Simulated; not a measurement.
Reactions of F₂GaH (`[F][GaH][F]`).

Program: an electronic-structure code. Geometries: PBE0-D4/def2-TZVP. ΔE: electronic, gas phase. CCSD(T)/CBS is the MP2 limit (def2-TZVPP, def2-QZVPP) plus CCSD(T) − MP2 in def2-TZVPP, frozen cores. This one scheme is used for every species, atoms too. DFT in def2-TZVPP. No spin–orbit coupling; open shells (•) take unrestricted orbitals. Spin–orbit coupling would lower the free atoms: a little for Cl, F; clearly for Ga. For Ga, Se outer-core shells are correlated without core-valence functions, so the limit isn't a true one: a few kJ/mol of doubt a bond, and 10 to 20 or more in all where bonds break to atoms. Scalar relativity is left out up to krypton. Each species was taken in one conformer, which may not be the lowest.

```tsv
reaction	B2PLYP (kcal/mol)	B97M-V (kcal/mol)	MP2/CBS(def2) (kcal/mol)	PBE0-D4 (kcal/mol)
`[F][GaH][F]` + `F[C](F)F`• → `[F][Ga][F]`• + trifluoromethane	-28.2	-26.8	-28.9	-27.8
`[F][GaH][F]` + H₂Se → `[F][GaH][SeH]` + H–F	-3.0	-2.0	-6.8	-6.3
`[F][GaH][F]` → 2 F• + Ga• + H•	294.1	297.3	314.4	289.4
`[F][GaH][F]` + Cl• → `[F][Ga][F]`• + HCl	-22.1	-22.7	-23.9	-24.5
`[F][GaH][F]` → `[F][Ga][F]`• + H•	82.5	85.0	84.3	80.4
`[F][GaH][F]` + H₂ → `[F][GaH2]` + H–F	17.7	16.3	17.3	15.2
```

Task: Give the CCSD(T)/CBS values in the same order. (Best estimate.)

Result: the program gave: -27.2, -6.0, 299.7, -20.4, 87.3, 16.1 kcal/mol.

Largest T1 diagnostic: 0.017, for `[F][Ga][F]`•.

Wall-clock times of runs on species here (2 to 5 atoms): PBE0-D4/def2-TZVPP single point (10 runs), 0.05 to 3.4 s each; PBE0-D4/def2-TZVP vibrational analysis (10 runs), 0.15 to 61 s each. They ran on 2 to 4 threads of AMD EPYC 7R13 or Arm Neoverse V2 (where recorded). Some hosts were shared with other jobs. The program was a development build.
